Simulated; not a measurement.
Species: Rg. Configuration: [Rn] 5f14 6d10 7s1 (a chosen configuration; the ground configuration is not known). Calculated with a radial shooting solver on a logarithmic mesh with Libxc functionals: Dirac Kohn-Sham, HCTH/407, spin-unpolarised, spherical densities, finite nucleus; Fermi nuclear charge, rms radius 6.05 fm (estimated from 0.836 A^(1/3) + 0.57 fm).

X-ray form factor f0, the Fourier transform of the density (f0(0) = 111):

sin(theta)/lambda (1/angstrom),f0 (electrons)
0.05,109.607
0.1,105.902
0.15,100.886
0.2,95.436
0.25,90.063
0.3,84.996
0.4,76.002
0.5,68.401
0.6,61.947
0.8,51.740
1,44.258
1.25,37.504
1.5,32.457
2,24.667

Run time: the run behind this took 0.22 s of wall time on one thread (processor not recorded).
